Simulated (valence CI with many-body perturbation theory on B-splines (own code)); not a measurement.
Results of a calculation; reference values are marked as such.
**Basis-set convergence for Rg70+**

Level of theory: valence CI with perturbative core correlation (CI+MBPT): five valence electrons over a frozen Dirac-Fock core [Kr], a basis of 7 s, 7 p, 8 d, 6 f, 4 g, 1 h functions for each j, with the one-electron correlation potential Σ1, the two-electron term Σ2, the three-electron term Σ3, Breit, model QED; selected CI, second order for the rest, scaled by the run's own slope (own B-spline code, finite nucleus).

The last digits are not significant, and no measured levels were compared; by estimate large intervals hold to a few tenths of a per cent, small ones and those within an open d or f shell to about a per cent. The list stops below the first excitations out of the core. Only levels of the ground parity were solved; by the run's estimate the other parity begins above the list, which can be wrong where configurations are misplaced. The start configuration was taken from a lighter ion of the sequence.

The reference run has the lowest level (4d3/2^4 4d5/2) J=5/2 and an ionisation energy of 5192.55 eV. Its largest variational space holds 19996 state functions.

Levels are named by their leading jj configuration (3d3/2^4 stands for four electrons in 3d with j = 3/2), which in mixed levels can hold well under half, so a name can repeat and another be missing. Letters in brackets count levels of one name in rising energy.

Changed runs:
A. basis 6 s, 6 p, 5 d, 5 f, 1 g
B. basis 5 s, 5 p, 4 d, 4 f

Excitation energies of the reference run in cm⁻¹, and shifts in cm⁻¹:

| Level | Reference | A | B |
| --- | --- | --- | --- |
| (4d3/2^3 4d5/2^2) J=5/2 [a] | 1133500 | -309 | -787 |
| (4d3/2^3 4d5/2^2) J=7/2 [a] | 1194380 | -152 | +49 |
| (4d3/2^3 4d5/2^2) J=11/2 | 1205580 | -31 | +74 |
| (4d3/2^3 4d5/2^2) J=3/2 [a] | 1205860 | -138 | +14 |
| (4d3/2^3 4d5/2^2) J=9/2 | 1236170 | -69 | +562 |
| (4d3/2^3 4d5/2^2) J=5/2 [b] | 1259360 | -22 | +992 |
| (4d3/2^3 4d5/2^2) J=7/2 [b] | 1280170 | +11 | +1033 |
| (4d3/2^3 4d5/2^2) J=1/2 | 1289680 | -27 | +1236 |
| (4d3/2^3 4d5/2^2) J=3/2 [b] | 1390230 | +149 | +1821 |
| Ionisation energy (eV) | 5192.55 | -0.08 | -0.24 |

Time and hardware: 3 timed runs behind this took 55 s to 1.9 min of wall time each, on one thread of Arm Neoverse N1. The hosts were shared, so the times are rough.
